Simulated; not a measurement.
Species: W4+. Configuration: [Kr] 4d10 4f14 5s2 5p5 5d2 6p1 (not the ground configuration).

Method: Dirac Kohn-Sham, LDA (Slater exchange, Perdew-Zunger correlation), spin-unpolarised, spherical densities, finite nucleus; open shells are shared between the two j in proportion to 2j + 1; Fermi nuclear charge, rms radius 5.3658 fm; computed with a radial shooting solver on a logarithmic mesh with Libxc functionals.

Energy parts (hartree):
| part | energy |
|---|---|
| total | -16148.4849 |
| kinetic | 18180.6393 |
| electron-nucleus | -40205.3977 |
| Hartree | 6190.0089 |
| exchange-correlation | -313.7354 |

Orbitals (lengths in bohr, moments of r in powers of bohr; r(max) is where P^2 peaks):
orbital	occ.	eigenvalue (hartree)	r(max)
1s1/2	2	-2549.181	0.01147
2s1/2	2	-441.3617	0.06592
2p1/2	2	-422.3959	0.04897
2p3/2	4	-372.7386	0.05581
3s1/2	2	-103.0965	0.1857
3p1/2	2	-94.60491	0.1738
3p3/2	4	-83.86955	0.1879
3d3/2	4	-69.47838	0.1470
3d5/2	6	-67.14125	0.1509
4s1/2	2	-22.76211	0.4212
4p1/2	2	-19.23674	0.4208
4p3/2	4	-16.74072	0.4506
4d3/2	4	-10.92837	0.4471
4d5/2	6	-10.46824	0.4565
5s1/2	2	-4.76162	0.9575
5p1/2	1.66667	-3.68501	1.022
5p3/2	3.33333	-3.29164	1.101
4f5/2	6	-3.17949	0.4252
4f7/2	8	-3.09635	0.4302
5d3/2	0.8	-1.82572	1.346
5d5/2	1.2	-1.78088	1.377
6s1/2	0	-1.52995	2.219
6p1/2	0.333333	-1.24312	2.494
6p3/2	0.666667	-1.16678	2.656
5f5/2	0	-0.72214	2.699
5f7/2	0	-0.71973	2.716

The highest occupied level is 6p3/2 at -31.750 eV. The configuration is held as typed, so some empty levels lie below it. The density falls to 0.001 e/bohr^3 at r = 3.88 bohr. Summed over all electrons, <r^2> = 37.23 bohr^2, which gives a Langevin (diamagnetic) susceptibility term of -29.5 x 10^-6 cm^3/mol.

Time and hardware: the run behind this took 0.24 s on one thread of Arm Neoverse N1. The host was shared with other jobs.
